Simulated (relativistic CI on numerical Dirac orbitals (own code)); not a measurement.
**Electric-dipole lines of Ts⁷⁵⁺**

Calculated at this level of theory: Dirac-Coulomb-Breit CI, orbitals from a KLI potential per configuration, QED by a radiative potential, unscaled Slater integrals (own radial code, finite nucleus).

Configurations in the expansion (outside the closed core [Ar] 3d10): 4s2.4p6.4d6, 4s2.4p6.4d5.4f, 4s2.4p5.4d7, 4s2.4p4.4d8, 4s.4p6.4d7, 4s.4p6.4d6.4f, 4s2.4p6.4d5.5s, 4p6.4d8, 4s2.4p6.4d5.5p, 4s2.4p6.4d4.5s2, 4s2.4p6.4d5.5d, 4s2.4p4.4d7.5s, 4s2.4p6.4d5.6s, 4s.4p6.4d6.5s, 4s.4p6.4d5.5s2, 4p6.4d7.5s. Levels of other configurations are missing.

| λ vac (nm) | Lower | Upper | A (s⁻¹) | E lower (eV) | E upper (eV) |
| --- | --- | --- | --- | --- | --- |
| 1.8619 | 4s2.4p6.4d6 3P_2 [2] | 4s2.4p6.4d5.4f 3D°_1 [136] | 6.64e+12 | 5.994 | 671.898 |
| 1.8818 | 4s2.4p6.4d6 3F_4 [1] | 4s2.4p6.4d5.4f 3D°_3 [121] | 3.55e+12 | 0.000 | 658.873 |
| 1.8893 | 4s2.4p6.4d6 3F_4 [1] | 4s2.4p6.4d5.4f 3D°_3 [117] | 1.10e+13 | 0.000 | 656.245 |
| 1.9016 | 4s2.4p6.4d6 3P_2 [2] | 4s2.4p6.4d5.4f 3P°_1 [119] | 1.32e+13 | 5.994 | 658.008 |
| 1.9043 | 4s2.4p6.4d6 3F_4 [1] | 4s2.4p6.4d5.4f 3F°_4 [109] | 1.63e+13 | 0.000 | 651.074 |
| 1.9057 | 4s2.4p6.4d6 3F_4 [1] | 4s2.4p6.4d5.4f 3F°_4 [106] | 2.59e+12 | 0.000 | 650.581 |
| 1.9060 | 4s2.4p6.4d6 3P_0 [3] | 4s2.4p6.4d5.4f 3D°_1 [136] | 1.27e+13 | 21.397 | 671.898 |
| 1.9067 | 4s2.4p6.4d6 3P_2 [2] | 4s2.4p6.4d5.4f 3D°_3 [117] | 5.17e+12 | 5.994 | 656.245 |
| 1.9150 | 4s2.4p6.4d6 3F_4 [1] | 4s2.4p6.4d5.4f 3D°_3 [104] | 4.37e+12 | 0.000 | 647.438 |
| 1.9166 | 4s2.4p6.4d6 3P_2 [2] | 4s2.4p6.4d5.4f 3P°_2 [112] | 4.29e+12 | 5.994 | 652.903 |
| 1.9226 | 4s2.4p6.4d6 3P_2 [2] | 4s2.4p6.4d5.4f 3P°_2 [108] | 1.12e+13 | 5.994 | 650.858 |
| 1.9329 | 4s2.4p6.4d6 3P_2 [2] | 4s2.4p6.4d5.4f 3D°_3 [104] | 9.41e+12 | 5.994 | 647.438 |
| 1.9392 | 4s2.4p6.4d6 3F_4 [1] | 4s2.4p6.4d5.4f 3G°_5 [99] | 6.63e+12 | 0.000 | 639.363 |
| 1.9476 | 4s2.4p6.4d6 3P_0 [3] | 4s2.4p6.4d5.4f 3P°_1 [119] | 2.16e+12 | 21.397 | 658.008 |
| 1.9482 | 4s2.4p6.4d6 3F_4 [1] | 4s2.4p6.4d5.4f 3G°_5 [97] | 6.50e+12 | 0.000 | 636.396 |
| 2.1976 | 4s2.4p6.4d6 3G_5 [7] | 4s2.4p5.4d7 3F°_4 [180] | 1.31e+12 | 194.450 | 758.641 |
| 2.2022 | 4s2.4p6.4d6 3H_6 [8] | 4s2.4p5.4d7 3G°_5 [179] | 1.41e+12 | 194.840 | 757.829 |
| 2.2167 | 4s2.4p6.4d6 3F_4 [1] | 4s2.4p5.4d7 3D°_3 [50] | 8.73e+11 | 0.000 | 559.316 |
| 2.2255 | 4s2.4p6.4d6 3F_4 [1] | 4s2.4p5.4d7 3F°_4 [48] | 3.81e+11 | 0.000 | 557.107 |
| 2.2394 | 4s2.4p6.4d6 5D_3 [4] | 4s2.4p5.4d7 3D°_2 [166] | 9.01e+11 | 187.713 | 741.363 |
| 2.2411 | 4s2.4p6.4d6 3H_6 [8] | 4s2.4p5.4d7 3H°_6 [173] | 1.23e+12 | 194.840 | 748.059 |
| 2.2426 | 4s2.4p6.4d6 5D_3 [4] | 4s2.4p5.4d7 5D°_3 [165] | 1.05e+12 | 187.713 | 740.575 |
| 2.2426 | 4s2.4p6.4d6 3F_4 [1] | 4s2.4p5.4d7 3F°_4 [46] | 5.33e+11 | 0.000 | 552.854 |
| 2.2511 | 4s2.4p6.4d6 3G_5 [7] | 4s2.4p5.4d7 3H°_5 [169] | 1.15e+12 | 194.450 | 745.211 |
| 2.2554 | 4s2.4p6.4d6 5D_4 [5] | 4s2.4p5.4d7 5D°_4 [163] | 9.19e+11 | 187.936 | 737.660 |
| 2.2940 | 4s2.4p6.4d6 3F_4 [1] | 4s2.4p5.4d7 3G°_5 [44] | 5.44e+11 | 0.000 | 540.477 |
| 2.5288 | 4s2.4p6.4d6 5D_3 [4] | 4s2.4p6.4d5.4f 3F°_4 [141] | 8.07e+11 | 187.713 | 678.004 |
| 2.5415 | 4s2.4p6.4d6 5D_4 [5] | 4s2.4p6.4d5.4f 3G°_5 [139] | 1.95e+12 | 187.936 | 675.772 |
| 2.5549 | 4s2.4p6.4d6 3G_5 [7] | 4s2.4p6.4d5.4f 3H°_6 [143] | 1.91e+12 | 194.450 | 679.722 |
| 2.5665 | 4s2.4p6.4d6 5D_3 [4] | 4s2.4p6.4d5.4f 3G°_4 [135] | 1.10e+12 | 187.713 | 670.801 |
| 2.5695 | 4s2.4p6.4d6 3D_3 [10] | 4s2.4p6.4d5.4f 3F°_4 [147] | 6.00e+11 | 200.985 | 683.499 |
| 2.5767 | 4s2.4p6.4d6 3P_1 [12] | 4s2.4p6.4d5.4f 3D°_2 [155] | 1.38e+12 | 211.851 | 693.028 |
| 2.5787 | 4s2.4p6.4d6 3F_3 [14] | 4s2.4p6.4d5.4f 3G°_4 [157] | 8.28e+11 | 212.752 | 693.562 |
| 2.5787 | 4s2.4p6.4d6 3H_6 [8] | 4s2.4p6.4d5.4f 3I°_7 [138] | 1.94e+12 | 194.840 | 675.641 |
| 2.5831 | 4s2.4p6.4d6 1D_2 [15] | 4s2.4p6.4d5.4f 3F°_3 [156] | 1.24e+12 | 213.290 | 693.269 |
| 2.5870 | 4s2.4p6.4d6 5D_1 [6] | 4s2.4p6.4d5.4f 3F°_2 [134] | 7.32e+11 | 191.284 | 670.546 |
| 2.5901 | 4s2.4p6.4d6 3F_3 [14] | 4s2.4p6.4d5.4f 3G°_3 [153] | 1.06e+12 | 212.752 | 691.433 |
| 2.5936 | 4s2.4p6.4d6 1G_4 [13] | 4s2.4p6.4d5.4f 3H°_5 [151] | 1.40e+12 | 212.090 | 690.130 |
| 2.5991 | 4s2.4p6.4d6 3D_3 [10] | 4s2.4p6.4d5.4f 3F°_4 [141] | 6.29e+11 | 200.985 | 678.004 |
| 2.6062 | 4s2.4p6.4d6 3F_4 [1] | 4s2.4p6.4d5.4f 3G°_5 [39] | 1.24e+12 | 0.000 | 475.730 |
| 2.6281 | 4s2.4p6.4d6 3P_2 [2] | 4s2.4p6.4d5.4f 3F°_3 [40] | 8.12e+11 | 5.994 | 477.755 |
| 2.6504 | 4s2.4p6.4d6 5D_4 [5] | 4s2.4p6.4d5.4f 3F°_4 [116] | 5.58e+11 | 187.936 | 655.726 |
| 2.6579 | 4s2.4p6.4d6 3H_6 [8] | 4s2.4p6.4d5.4f 3H°_6 [125] | 4.70e+11 | 194.840 | 661.309 |
| 2.6669 | 4s2.4p6.4d6 3G_5 [7] | 4s2.4p6.4d5.4f 3G°_5 [122] | 4.13e+11 | 194.450 | 659.342 |
| 2.6922 | 4s2.4p6.4d6 3F_4 [1] | 4s2.4p6.4d5.4f 3F°_4 [36] | 2.49e+11 | 0.000 | 460.532 |

Terms are leading LS components. Brackets give the number of a level in order of energy, since labels repeat. The list gives strong lines, with weight on those to low levels, without lines whose two gauges differ by over a factor of 2.5, among the lowest 200 of 2898 levels, so that lines to higher ones, which can be the strongest, are missing. Levels whose partners in the same complex of configurations lie outside the list can be far off, and so can their lines. Rates are taken at the computed energies, electric ones in the length gauge.

At this charge energies of transitions that change n are usually good to better than 1 %, and those within a shell (Δn = 0) to a few per cent.

LS names give the leading component of a level, which can be under half, so a name can repeat, a term be missing and a line seem to break the LS rules.

The calculation behind this took 2.9 s of wall time on one thread (processor not recorded).
